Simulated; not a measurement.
Basis-set extrapolation for C2H7AlO, SMILES `CC[O][AlH2]` (PBE0-D4/def2-TZVP geometry, frozen core, the Gaussian-basis code of the program). Multiplicity 1, RHF reference.

|  | def2-TZVPP | def2-QZVPP |
| --- | --- | --- |
| HF | -396.698388 | -396.713478 |
| MP2 correlation | -0.671398 | -0.718759 |
| CCSD(T) correlation | -0.736933 | not run |

Energies in hartree. Use E(X) = E(∞) + A·exp(−7.88·√X) for Hartree–Fock and E(X) = E(∞) + B·X^(−2.97) for correlation, with X = 3 and 4, and add CCSD(T) minus MP2 of the smaller set to the MP2 limit.

Problem. What is the CCSD(T) energy at the basis-set limit?

Solution. HF limit: -396.713478 + (-0.015090) × 0.13774 = -396.71556. MP2 limit: -0.718759 + (-0.047361) × 0.74074 = -0.75384. Higher-order term: -0.736933 − (-0.671398) = -0.06553. Total: -397.53493 hartree, 261.5 kJ/mol below CCSD(T)/def2-TZVPP.

Wall times of runs on this molecule (11 atoms): PBE0-D4/def2-TZVPP single point, 3.9 s; PBE0-D4/def2-TZVP vibrational analysis, 3.3 min. They ran on 2 threads (processor not recorded). The program was a development build.
